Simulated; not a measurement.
One change: `B[N](C)[ZnH]` becomes `BN(C)CN`.

PBE0-D4/def2-TZVP geometries, multiplicity 1. Each molecule was computed in one conformer, which needn't be the lowest.

Scalar relativity is left out up to krypton.

```tsv
property	`B[N](C)[ZnH]`
HOMO–LUMO gap (B3LYP/def2-TZVPP) / eV	6.77
HOMO energy (PBE/def2-TZVPP) / eV	-6.46
HOMO energy (PBE0/def2-TZVPP) / eV	-7.64
LUMO energy (B3LYP/def2-TZVPP) / eV	-0.64
LUMO energy (PBE0/def2-TZVPP) / eV	-0.37
HOMO–LUMO gap (PBE/def2-TZVPP) / eV	5.35
```

(1) What does the change do to each property? (Best estimate.)

## Answers

(1) The program gave:
| property | `BN(C)CN` | shift |
| --- | --- | --- |
| HOMO–LUMO gap (B3LYP/def2-TZVPP) / eV | 7.02 | 0.25 |
| HOMO energy (PBE/def2-TZVPP) / eV | -5.95 | 0.51 |
| HOMO energy (PBE0/def2-TZVPP) / eV | -7.44 | 0.20 |
| LUMO energy (B3LYP/def2-TZVPP) / eV | -0.16 | 0.48 |
| LUMO energy (PBE0/def2-TZVPP) / eV | 0.08 | 0.45 |
| HOMO–LUMO gap (PBE/def2-TZVPP) / eV | 5.13 | -0.22 |

With PBE0 the HOMO rises by 0.20 eV and the LUMO rises by 0.45 eV, so the gap widens by about 0.25 eV. PBE moves the HOMO by 0.51 eV and ωB97M-V by 0.11 eV.

B3LYP here is the variant with VWN-RPA as its local correlation; programs differ in this.

Positive LUMOs are unbound, so they and the gaps depend on the basis.

Wall-clock times of runs on species here (10 to 14 atoms): PBE0-D4/def2-TZVPP single point (2 runs), 1.2 to 2.2 s each; wB97M-V/def2-TZVPP single point (2 runs), 4 to 8 s each; PBE0-D4/def2-TZVP relaxation (2 runs), 10 to 20 s each. They ran on 4 threads of AMD EPYC 7B13 or AMD EPYC 9R45. The hosts were shared, so the times are rough. The program was a development build.
